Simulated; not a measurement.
The numbers below are computed, except where a source is named.
All-electron atom: the thulium ion Tm2+ in [Kr] 4d10 4f13 5s1.5 5p6 5d0.5 (fractional occupations, a model configuration).

Level of theory: Dirac Kohn-Sham, RPBE, spin-unpolarised, spherical densities, finite nucleus; open shells fill j = l - 1/2 first; Fermi nuclear charge, rms radius 5.2256 fm (a radial shooting solver on a logarithmic mesh with Libxc functionals).

Energy parts (eV):
| part | energy |
|---|---|
| total | -369516.37 |
| kinetic | 409058.78 |
| electron-nucleus | -914759.87 |
| Hartree | 143992.15 |
| exchange-correlation | -7807.44 |

Orbitals (lengths in bohr, moments of r in powers of bohr; r(90%) holds 90 % of the orbital's charge):
orbital  occ.  eigenvalue (eV)  r(90%)       <r^4>
1s1/2       2        -59222.11  0.0363   8.081e-07
2s1/2       2        -9999.920   0.131   0.0001243
2p1/2       2        -9532.646   0.116  0.00007589
2p3/2       4        -8552.531   0.126   0.0001047
3s1/2       2        -2259.919   0.324    0.004692
3p1/2       2        -2054.178   0.316    0.004198
3p3/2       4        -1847.194   0.335    0.005333
3d3/2       4        -1496.167   0.307    0.003726
3d5/2       6        -1450.928   0.313    0.004010
4s1/2       2        -458.4029   0.716      0.1144
4p1/2       2        -375.6380   0.737      0.1280
4p3/2       4        -328.9962   0.784      0.1632
4d3/2       4        -192.8358   0.851      0.2259
4d5/2       6        -184.3535   0.868      0.2447
5s1/2     1.5         -69.6365    1.77       4.272
5p1/2       2         -47.1530    2.02       7.256
5p3/2       4         -41.2911    2.18       9.844
4f5/2       6         -20.1338    1.36       2.148
4f7/2       7         -18.9270    1.40       2.457
6s1/2       0         -15.6921    4.70       209.2
5d3/2     0.5         -14.5179    3.71       78.50
5d5/2       0         -14.1269    3.81       86.72
6p1/2       0         -11.5618    5.58       415.3
6p3/2       0         -10.8965    5.85       503.5

The highest occupied level is 5d3/2 at -14.518 eV. The configuration is held as typed, so some empty levels lie below it. The electron density at the nucleus is 9.501e+05 e/bohr^3. The density falls to 0.001 e/bohr^3 at r = 3.50 bohr. Summed over all electrons, <r^2> = 38.38 bohr^2, which gives a Langevin (diamagnetic) susceptibility term of -30.4 x 10^-6 cm^3/mol.

Run on one thread of a shared host, so times are rough (Intel(R) Xeon(R) Platinum 8488C): 0.19 s of CPU time, 0.21 s wall, 17 iterations on 2299 mesh points.
